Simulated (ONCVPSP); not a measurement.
What the settings do to the ONCV potential of Np

Base potential:

```json
{"Element": "Np (Z = 93)", "Generator": "ONCVPSP 4.0.1", "Type": "optimised norm-conserving Vanderbilt (ONCV)", "Functional": "PBE", "Relativity": "scalar-relativistic", "Frozen core": "[Xe] 4f14 5d10", "Valence charge": "15", "Reference configuration": "5f4 6s2 6p6 6d1 7s1 (charge +1)", "Partial waves": "6s+7s: rc 2.45 bohr, ncon 3, nbas 7, qcut 5.6 1/bohr, 2 projectors; 6p: rc 2.20 bohr, ncon 3, nbas 7, qcut 7.1 1/bohr, 2 projectors, debl 1.7 Ha; 6d: rc 2.75 bohr, ncon 4, nbas 8, qcut 3.7 1/bohr, 2 projectors, debl 3.7 Ha; 5f: rc 1.95 bohr, ncon 4, nbas 8, qcut 10 1/bohr, 2 projectors, debl 1.8 Ha", "Local potential": "polynomial inside 1.80 bohr (lpopt 5, dvloc0 -1 Ha)", "Core correction": "polynomial model core, fcfact 0.25"}
```

All-electron outer shells of the reference configuration (PBE, scalar-relativistic, ld1.x):

```
shell  level (eV)  outermost node (bohr)  outermost maximum (bohr)
   5d     -110.81                   0.42                      0.78
   6s      -56.13                   0.76                      1.32
   6p      -30.17                   0.87                      1.58
   5f      -10.42                   0.43                      1.02
   7s       -9.45                   1.70                      3.25
   6d       -7.90                   1.05                      2.29
```

Cutoffs, loose and tight: the cutoffs (Ha) at which the residual kinetic energy of the hardest occupied pseudo-wave falls to 1 and 0.1 mHa per electron. They do not see the model core or the augmentation charge, which bear on the density cutoff. Test errors are all-electron minus pseudo excitation energies from the reference, over the configurations 5f4 6s2 6p6 6d1 7s2; 5f4 6s2 6p6 6d1 7s0; 5f4 6s2 6p6 6d0 7s0; 5f5 6s2 6p6 6d1 7s0. A dash means not determined; rows that change the core or the reference have their own tests.

A true bound ghost makes a file unfit for plane-wave use even where its test errors are small: the radial tests pick states by their node count and pass the ghost by.

| change | outcome | cutoff, loose | cutoff, tight | bound ghosts | GHOST(+) flags above zero | largest test error (meV) |
| --- | --- | --- | --- | --- | --- | --- |
| base | generated | 35 Ha | 40 Ha | none | s, p | -31 |
| f: rc 1.92 | generated | 36 Ha | 40 Ha | none | s, p | -32 |
| f: rc 2.08 | generated | 33 Ha | 38 Ha | none | s, p | -21 |
| f: rc 2.32 | generated | 30 Ha | 34 Ha | none | s, p | -14 |
| f: rc 2.42 | generated | 30 Ha | 35 Ha | none | s, p | -14 |
| f: rc 2.62 | failed: ERROR pspot: first pseudo wave function has node, program will stop | – | – | – | – | – |
| f: rc 2.84 | failed: ERROR pspot: first pseudo wave function has node, program will stop | – | – | – | – | – |

(1) What comes out with this change to the base: f: rc 1.72; local potential polynomial inside 1.72 bohr (lpopt 5, dvloc0 -1 Ha)?

(2) What comes out with this change to the base: f: rc 1.36; local potential polynomial inside 1.36 bohr (lpopt 5, dvloc0 -1 Ha)?

(3) What comes out with this change to the base: f: rc 1.56; local potential polynomial inside 1.56 bohr (lpopt 5, dvloc0 -1 Ha)?

Results:

(1) outcome: generated; cutoff, loose: 39 Ha; cutoff, tight: 44 Ha; bound ghosts: none; GHOST(+) flags above zero: s, p; largest test error (meV): -45.

(2) outcome: generated; cutoff, loose: 47 Ha; cutoff, tight: 93 Ha; bound ghosts: s; GHOST(+) flags above zero: p, d; largest test error (meV): -61.

(3) outcome: generated; cutoff, loose: 42 Ha; cutoff, tight: 47 Ha; bound ghosts: s; GHOST(+) flags above zero: p; largest test error (meV): -52.

Reading the sweep of the f radius (base included, trends over the rows without a ghost): The loose cutoff is not monotonic: lowest 30 Ha at 2.32 bohr, highest 39 Ha at 1.72 bohr. The median size of the test errors (rows with all tests solved) falls from 11.4 meV at 1.72 to 6.4 meV at 2.42 bohr. This runs against the usual rule that a larger radius transfers worse; these runs do not show why. Bound ghosts are found at 1.36, 1.56 bohr. The generation fails at 2.62, 2.84 bohr.

Cost: 10 timed runs behind this (2 unconverged or failed) lasted 2.1 to 9 s of wall time each (median 7.8 s), on one thread (processor not recorded).
